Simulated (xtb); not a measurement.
xtb input:

```bash
xtb mol.xyz --gfn 1 --sp --chrg 1 --uhf 0
```
mol.xyz:
```
2

Mg    -0.00000000    -0.00000000    -1.24137164
Cl     0.00000000     0.00000000     0.87626233
```

Problem. Which total energy does the run end on?

Solution. -4.46907 Eh (GFN1-xTB).
